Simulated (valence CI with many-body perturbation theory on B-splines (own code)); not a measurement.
Energy levels of Fm94+

Level of theory: configuration interaction combined with many-body perturbation theory (CI+MBPT): four valence electrons over a frozen Dirac-Fock core [He], a basis of 11 s, 11 p, 10 d, 8 f, 5 g, 2 h functions for each j, with the one-electron correlation potential Σ1, the two-electron term Σ2, the three-electron term Σ3, Breit, model QED; selected CI, second order for the rest, scaled by the run's own slope (own B-spline code, finite nucleus).

No measured spectrum was set against this ion. As an estimate, large intervals hold to a few tenths of a per cent, small ones and those within an open d or f shell to about a per cent. Among the levels kept, up to 1000 cm⁻¹ of a level comes from second order outside the variational space, and about a tenth of that is noise between levels of different J, which matters for small intervals.

Levels 136 to 160 of 160, with energies above the lowest level, (2s^2 2p1/2^2) J=0. "Leading %" is the weight of the configuration and term that name the level; weights of strongly mixed levels are sums over their largest components and can fall short, so below about 35 % the name and the second component can differ from the true leading terms, or belong to a minority configuration. In the jj column 3d3/2^4 stands for four electrons in 3d with j = 3/2. Lifetimes count E1, E2, E3, M1 and M2 decay at the calculated energies, and are blank where another channel may lead or the interval is too uncertain; long ones can be off by a factor of two.

```csv
No.,Configuration,Term,J,E (eV),Leading %,g,Second component,Lifetime,Leading jj
136,2s 2p2 3d,3D,3,31147,56,1.218,20 % 2s 2p2 3d 1F,196 as,2s 2p1/2 2p3/2 3d5/2 (98 %)
137,2s 2p2 3d,3F,4,31150,60,1.183,19 % 2s 2p2 3d 1G,147 as,2s 2p1/2 2p3/2 3d5/2 (100 %)
138,2s 2p2 3d,1D,2,31160,35,1.118,21 % 2s 2p2 3d 3P,215 as,2s 2p1/2 2p3/2 3d5/2 (98 %)
139,2s 2p2 4f,3F°,4,31171,41,1.228,16 % 2s 2p2 4f 5D°,878 as,2s 2p1/2^2 4f7/2 (100 %)
140,2s 2p2 4f,3F°,3,31174,27,1.028,21 % 2s 2p2 4f 3G°,863 as,2s 2p1/2^2 4f7/2 (100 %)
141,2s 2p2 3d,3D,1,31177,36,0.917,33 % 2s 2p2 3d 1P,200 as,2s 2p1/2 2p3/2 3d5/2 (87 %)
142,2s 2p2 3d,3P,0,31191,54,,40 % 2s 2p2 3d 1S,174 as,2s 2p1/2 2p3/2 3d5/2 (97 %)
143,2p3 3p,3D,3,31210,45,1.285,20 % 2p3 3p 5P,590 as,2p1/2^2 2p3/2 3p3/2 (86 %)
144,2p3 3p,3P,1,31223,29,1.282,23 % 2p3 3p 1P,519 as,2p1/2^2 2p3/2 3p3/2 (84 %)
145,2s 2p2 3d,3F,4,31254,47,1.090,30 % 2s 2p2 3d 3G,451 as,2s 2p1/2 2p3/2 3d5/2 (100 %)
146,2p3 3p,3P,2,31256,24,1.280,12 % 2p3 3p 1D,347 as,2p1/2^2 2p3/2 3p3/2 (73 %)
147,2s 2p2 3d,3D,3,31259,38,1.225,23 % 2s 2p2 3d 3F,701 as,2s 2p1/2 2p3/2 3d5/2 (89 %)
148,2s 2p2 3d,1F,3,31275,43,1.053,33 % 2s 2p2 3d 3F,128 as,2s 2p1/2 2p3/2 3d5/2 (100 %)
149,2s 2p2 3d,3P,1,31278,42,1.397,23 % 2s 2p2 3d 3S,185 as,2s 2p1/2 2p3/2 3d5/2 (99 %)
150,2s 2p2 3d,3D,2,31283,34,1.128,20 % 2s 2p2 3d 3P,168 as,2s 2p1/2 2p3/2 3d5/2 (95 %)
151,2s 2p2 3d,3P,2,31285,26,1.184,21 % 2s 2p2 3d 3D,162 as,2s 2p1/2 2p3/2 3d5/2 (80 %)
152,2p3 3p,3P,0,31308,65,,31 % 2p3 3p 1S,715 as,2p1/2^2 2p3/2 3p3/2 (96 %)
153,2p3 3d,3D°,2,31326,33,1.011,19 % 2p3 3d 3F°,976 as,2p1/2^2 2p3/2 3d3/2 (99 %)
154,2p3 3d,3F°,3,31337,27,1.026,22 % 2p3 3d 3G°,1.40 fs,2p1/2^2 2p3/2 3d3/2 (98 %)
155,2p3 3d,3D°,1,31343,36,1.028,27 % 2p3 3d 3P°,529 as,2p1/2^2 2p3/2 3d3/2 (99 %)
156,2p3 3d,3P°,0,31356,66,,23 % 2p3 3d 5D°,2.57 fs,2p1/2^2 2p3/2 3d3/2 (99 %)
157,2p3 3d,3F°,4,31729,52,1.209,23 % 2p3 3d 5D°,2.89 fs,2p1/2^2 2p3/2 3d5/2 (99 %)
158,2p3 3d,3D°,2,31746,33,1.188,22 % 2p3 3d 1D°,244 as,2p1/2^2 2p3/2 3d5/2 (99 %)
159,2p3 3d,3D°,3,31767,49,1.194,14 % 2p3 3d 1F°,113 as,2p1/2^2 2p3/2 3d5/2 (99 %)
160,2p3 3d,1P°,1,31790,31,1.093,28 % 2p3 3d 3P°,164 as,2p1/2^2 2p3/2 3d5/2 (99 %)
```

Where two levels of one J and parity lie close, their mixing, g and order are uncertain.

Run time: the run behind this took 94 s (wall time) on one thread of AMD EPYC 7R43 (Zen 3). The host was shared, so the time is rough.
